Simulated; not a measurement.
All-electron atom: In+ in [Kr] 4d10 5s2.

Method: Dirac Kohn-Sham, PBE, spin-unpolarised, spherical densities, finite nucleus; Fermi nuclear charge, rms radius 4.6156 fm; computed with a radial shooting solver on a logarithmic mesh with Libxc functionals.

Energy parts (hartree):
total: -5882.87470
kinetic: 6181.24768
electron-nucleus: -14263.04271
Hartree: 2358.66816
exchange-correlation: -159.74783

Orbitals (lengths in bohr, moments of r in powers of bohr):
| orbital | occ. | eigenvalue (hartree) | <r^4> | <1/r> | <r> |
|---|---|---|---|---|---|
| 1s1/2 | 2 | -1019.524 | 3.718e-06 | 51.86 | 0.02971 |
| 2s1/2 | 2 | -152.8439 | 0.0006502 | 12.00 | 0.1281 |
| 2p1/2 | 2 | -142.5560 | 0.0004205 | 11.98 | 0.1085 |
| 2p3/2 | 4 | -134.8065 | 0.0004910 | 11.19 | 0.1137 |
| 3s1/2 | 2 | -29.22728 | 0.02952 | 4.227 | 0.3483 |
| 3p1/2 | 2 | -25.07512 | 0.02883 | 4.135 | 0.3394 |
| 3p3/2 | 4 | -23.67534 | 0.03258 | 3.942 | 0.3505 |
| 3d3/2 | 4 | -16.33184 | 0.02837 | 3.785 | 0.3223 |
| 3d5/2 | 6 | -16.04506 | 0.02948 | 3.735 | 0.3258 |
| 4s1/2 | 2 | -4.66846 | 0.9943 | 1.643 | 0.8482 |
| 4p1/2 | 2 | -3.31290 | 1.352 | 1.523 | 0.9014 |
| 4p3/2 | 4 | -3.06866 | 1.549 | 1.461 | 0.9317 |
| 4d3/2 | 4 | -0.97701 | 5.153 | 1.150 | 1.169 |
| 4d5/2 | 6 | -0.94534 | 5.481 | 1.133 | 1.185 |
| 5s1/2 | 2 | -0.54840 | 77.41 | 0.5174 | 2.483 |

The highest occupied level is 5s1/2 at -14.923 eV. The density falls to 0.001 e/bohr^3 at r = 3.99 bohr. The electron density at the nucleus is 1.748e+05 e/bohr^3. For comparison, the ionisation energy in NIST's Atomic Spectra Database is 18.870 eV (measured). In exact Kohn-Sham theory the highest level is minus the ionisation energy, but local and semilocal functionals leave it too shallow, through self-interaction and a potential that decays too fast; potentials with the right tail come closer.

Timing: the run behind this took 0.12 s of wall time on one thread (processor not recorded).
